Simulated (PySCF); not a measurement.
Ligand exchange on a metal centre used in film growth or etching (Zn NH2-N(CH3)2). Gas-phase values, no solvent. One relaxed conformer stands for each flexible species; it need not be the lowest.

The HOMO–LUMO gap from two functionals at the same geometries (PBE-D3(BJ)/def2-SVP), both in PySCF: PBE-D3(BJ)/def2-TZVP and B3LYP-D3(BJ)/def2-TZVP. B3LYP has the VWN-RPA correlation part, as in Gaussian. 

```csv
species,B3LYP-D3(BJ)/def2-TZVP (eV)
0 of 2 NH2 replaced by N(CH3)2 ([Zn(NH2)2]),5.87
1 of 2 NH2 replaced by N(CH3)2,4.81
2 of 2 NH2 replaced by N(CH3)2 ([Zn(N(CH3)2)2]),4.99
```

Question: What does PBE-D3(BJ)/def2-TZVP give for each?

Answer: 
- 0 of 2 NH2 replaced by N(CH3)2 ([Zn(NH2)2]): 4.31
- 1 of 2 NH2 replaced by N(CH3)2: 3.28
- 2 of 2 NH2 replaced by N(CH3)2 ([Zn(N(CH3)2)2]): 3.40
Over these rows, drawn at random from the members with no instability flagged (it was tested for open shells, ions and some series alone), PBE minus B3LYP-D3(BJ): mean -1.56 eV, from -1.60 eV to -1.53 eV.
